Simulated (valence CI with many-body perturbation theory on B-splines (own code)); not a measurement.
# Which ion has this spectrum?

A relativistic CI+MBPT calculation for an atom or ion with 6 electrons gives these levels (eV):

| J | Parity | E | g |
| --- | --- | --- | --- |
| 0 | even | 0 |  |
| 1 | even | 9157 | 1.43 |
| 2 | even | 9168 | 1.08 |
| 2 | odd | 9710 | 1.42 |
| 1 | odd | 9866 | 1.09 |
| 2 | even | 18432 | 1.25 |
| 0 | even | 18546 |  |
| 2 | odd | 18845 | 1.51 |
| 3 | odd | 18884 | 1.24 |
| 0 | odd | 19029 |  |
| 2 | odd | 19063 | 0.99 |
| 1 | odd | 19065 | 1.27 |
| 1 | odd | 19071 | 1.21 |
| 2 | even | 19649 | 1.26 |

The energies are calculated, and their last digits are not significant.

(1) Which is it?
A. Bh101+
B. Mt103+
C. Hs102+
D. Ds104+

## Answers

(1) C. Hs102+, ground level (2s^2 2p1/2^2) J=0.

The calculation behind this took 2.8 min (wall time) on one thread of Arm Neoverse V2. The host was shared with other jobs, which can slow a run.
